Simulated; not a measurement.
Born–Oppenheimer molecular dynamics of BClH4O2 (8 atoms, charge 0, multiplicity 1). It starts at the highest image of a converged band, a first-order saddle point between two minima.

These are results of RKS PBE0-D4/6-31G*, not measurements.

```yaml
ensemble: NVE (velocity Verlet)
time_step: 0.5 fs
steps_asked: 200
starting_velocities_drawn_for: 300 K
seed: 10388
```

Frames 1 fs apart, positions in Å, forces in eV/Å.

Velocities at 20.0 fs (Å/ps):

```
B -0.62 -6.59 13.55
Cl -0.64 -1.33 -4.04
H 1.81 8.04 22.69
O 4.13 1.20 3.45
H -6.74 7.18 -2.21
O -3.00 3.53 -5.21
H 2.15 17.75 7.71
H 14.15 9.17 -3.26
```

```xyz
8
Properties=species:S:1:pos:R:3:forces:R:3 time_fs=20.0 energy_less_start_eV=-0.065 T=384
B -0.160 0.172 0.120 -1.49 0.09 0.42
Cl 0.050 -0.167 2.304 -0.17 0.05 -1.50
H 0.872 -0.134 -0.375 0.22 -0.10 0.14
O -1.410 -0.090 -0.459 0.95 -0.08 0.65
H -1.437 -0.907 -0.977 0.13 0.17 0.22
O -0.219 1.760 0.368 -0.31 -0.10 -0.96
H -1.141 2.032 0.548 0.04 -0.28 -0.19
H 0.214 1.772 1.225 0.62 0.25 1.24
8
Properties=species:S:1:pos:R:3:forces:R:3 time_fs=21.0 energy_less_start_eV=-0.095 T=422
B -0.161 0.165 0.134 -1.49 0.24 0.46
Cl 0.050 -0.168 2.300 -0.19 0.06 -1.49
H 0.875 -0.127 -0.352 0.30 -0.16 0.06
O -1.405 -0.089 -0.456 0.83 -0.05 0.69
H -1.443 -0.899 -0.979 0.16 0.06 0.16
O -0.222 1.764 0.362 0.08 -0.06 -0.19
H -1.139 2.048 0.555 0.07 -0.33 -0.20
H 0.231 1.783 1.227 0.24 0.24 0.51
8
Properties=species:S:1:pos:R:3:forces:R:3 time_fs=22.0 energy_less_start_eV=-0.113 T=445
B -0.164 0.159 0.148 -1.34 0.37 0.47
Cl 0.049 -0.170 2.296 -0.21 0.07 -1.46
H 0.880 -0.120 -0.328 0.27 -0.18 0.03
O -1.400 -0.088 -0.452 0.68 0.03 0.74
H -1.448 -0.891 -0.978 0.17 -0.10 0.07
O -0.225 1.767 0.357 0.61 -0.02 0.68
H -1.136 2.061 0.560 0.04 -0.35 -0.19
H 0.250 1.795 1.233 -0.23 0.19 -0.34
8
Properties=species:S:1:pos:R:3:forces:R:3 time_fs=23.0 energy_less_start_eV=-0.117 T=452
B -0.168 0.153 0.163 -1.02 0.46 0.47
Cl 0.048 -0.171 2.291 -0.25 0.08 -1.43
H 0.889 -0.116 -0.304 0.15 -0.19 0.02
O -1.395 -0.087 -0.447 0.50 0.07 0.76
H -1.451 -0.883 -0.977 0.18 -0.22 0.00
O -0.228 1.771 0.351 1.07 0.00 1.28
H -1.133 2.071 0.563 -0.04 -0.33 -0.16
H 0.267 1.810 1.237 -0.59 0.13 -0.95
8
Properties=species:S:1:pos:R:3:forces:R:3 time_fs=24.0 energy_less_start_eV=-0.127 T=464
B -0.172 0.147 0.177 -0.59 0.51 0.46
Cl 0.047 -0.172 2.285 -0.29 0.08 -1.39
H 0.898 -0.114 -0.279 -0.03 -0.17 0.03
O -1.389 -0.086 -0.442 0.28 0.02 0.70
H -1.452 -0.878 -0.976 0.19 -0.26 -0.01
O -0.230 1.774 0.347 1.31 0.01 1.52
H -1.130 2.078 0.565 -0.14 -0.29 -0.12
H 0.278 1.825 1.232 -0.74 0.10 -1.19
8
Properties=species:S:1:pos:R:3:forces:R:3 time_fs=25.0 energy_less_start_eV=-0.153 T=498
B -0.177 0.142 0.193 -0.10 0.51 0.46
Cl 0.046 -0.173 2.279 -0.35 0.07 -1.34
H 0.908 -0.113 -0.255 -0.22 -0.14 0.04
O -1.384 -0.084 -0.437 0.03 -0.12 0.56
H -1.451 -0.875 -0.975 0.21 -0.19 0.04
O -0.231 1.778 0.344 1.28 0.00 1.36
H -1.128 2.082 0.565 -0.21 -0.25 -0.10
H 0.283 1.842 1.216 -0.64 0.12 -1.02
8
Properties=species:S:1:pos:R:3:forces:R:3 time_fs=26.0 energy_less_start_eV=-0.186 T=540
B -0.183 0.137 0.209 0.37 0.50 0.48
Cl 0.045 -0.174 2.273 -0.41 0.06 -1.28
H 0.915 -0.113 -0.230 -0.38 -0.12 0.03
O -1.378 -0.083 -0.431 -0.23 -0.30 0.38
H -1.449 -0.874 -0.974 0.23 -0.07 0.13
O -0.231 1.781 0.341 0.90 -0.03 0.82
H -1.128 2.084 0.565 -0.21 -0.23 -0.10
H 0.281 1.860 1.190 -0.29 0.19 -0.45
8
Properties=species:S:1:pos:R:3:forces:R:3 time_fs=27.0 energy_less_start_eV=-0.203 T=562
B -0.188 0.133 0.225 0.77 0.49 0.52
Cl 0.044 -0.176 2.267 -0.47 0.04 -1.21
H 0.919 -0.115 -0.204 -0.46 -0.10 -0.01
O -1.372 -0.082 -0.425 -0.47 -0.46 0.21
H -1.444 -0.873 -0.971 0.24 0.04 0.21
O -0.231 1.784 0.339 0.26 -0.10 -0.01
H -1.131 2.083 0.563 -0.14 -0.22 -0.12
H 0.277 1.879 1.160 0.27 0.31 0.41
8
Properties=species:S:1:pos:R:3:forces:R:3 time_fs=28.0 energy_less_start_eV=-0.203 T=563
B -0.192 0.129 0.242 1.07 0.50 0.56
Cl 0.043 -0.177 2.260 -0.53 0.04 -1.12
H 0.918 -0.117 -0.179 -0.46 -0.10 -0.08
O -1.367 -0.082 -0.419 -0.68 -0.53 0.12
H -1.437 -0.872 -0.967 0.24 0.07 0.23
O -0.231 1.788 0.336 -0.37 -0.20 -0.77
H -1.134 2.080 0.560 -0.04 -0.21 -0.13
H 0.276 1.902 1.134 0.77 0.44 1.18
8
Properties=species:S:1:pos:R:3:forces:R:3 time_fs=29.0 energy_less_start_eV=-0.217 T=580
B -0.196 0.126 0.259 1.23 0.53 0.58
Cl 0.042 -0.178 2.253 -0.57 0.03 -1.00
H 0.914 -0.121 -0.154 -0.37 -0.12 -0.17
O -1.362 -0.081 -0.413 -0.83 -0.50 0.11
H -1.427 -0.871 -0.960 0.23 0.01 0.18
O -0.231 1.791 0.334 -0.58 -0.25 -0.93
H -1.138 2.075 0.556 0.03 -0.19 -0.12
H 0.281 1.929 1.119 0.87 0.49 1.33
8
Properties=species:S:1:pos:R:3:forces:R:3 time_fs=30.0 energy_less_start_eV=-0.252 T=624
B -0.198 0.123 0.277 1.26 0.59 0.58
Cl 0.040 -0.179 2.245 -0.62 0.02 -0.85
H 0.905 -0.126 -0.132 -0.21 -0.14 -0.28
O -1.357 -0.081 -0.407 -0.92 -0.40 0.18
H -1.415 -0.869 -0.952 0.21 -0.11 0.09
O -0.231 1.794 0.331 -0.22 -0.17 -0.37
H -1.142 2.069 0.551 0.06 -0.15 -0.08
H 0.295 1.960 1.116 0.44 0.37 0.73
8
Properties=species:S:1:pos:R:3:forces:R:3 time_fs=31.0 energy_less_start_eV=-0.274 T=653
B -0.199 0.121 0.295 1.19 0.64 0.52
Cl 0.038 -0.180 2.237 -0.65 0.01 -0.68
H 0.895 -0.132 -0.112 -0.01 -0.17 -0.39
O -1.353 -0.081 -0.401 -0.96 -0.29 0.29
H -1.402 -0.869 -0.942 0.19 -0.22 -0.01
O -0.232 1.797 0.327 0.43 0.00 0.46
H -1.145 2.061 0.546 0.03 -0.09 -0.03
H 0.313 1.995 1.119 -0.23 0.12 -0.18
```

Of the whole run (100 fs, mean temperature of the second half 569 K): The conserved energy stayed within 0.087 meV per atom of its start (net change -0.0066 meV per atom), so the integration is sound. The kinetic energy rose, since the run started high on the potential surface and went downhill. It ends in pieces (BClH2O + H2O), so much of that is their flight and rotation, not heat. A run of 0.1 ps of so small a system gives no equilibrium averages. The orbitals stay closed-shell, which can raise the energy where a bond breaks towards radicals; this wasn't checked here.

The run took 9.4 min on 1 thread of Arm Neoverse V1, with other jobs on the host, peak memory 0.13 GiB.
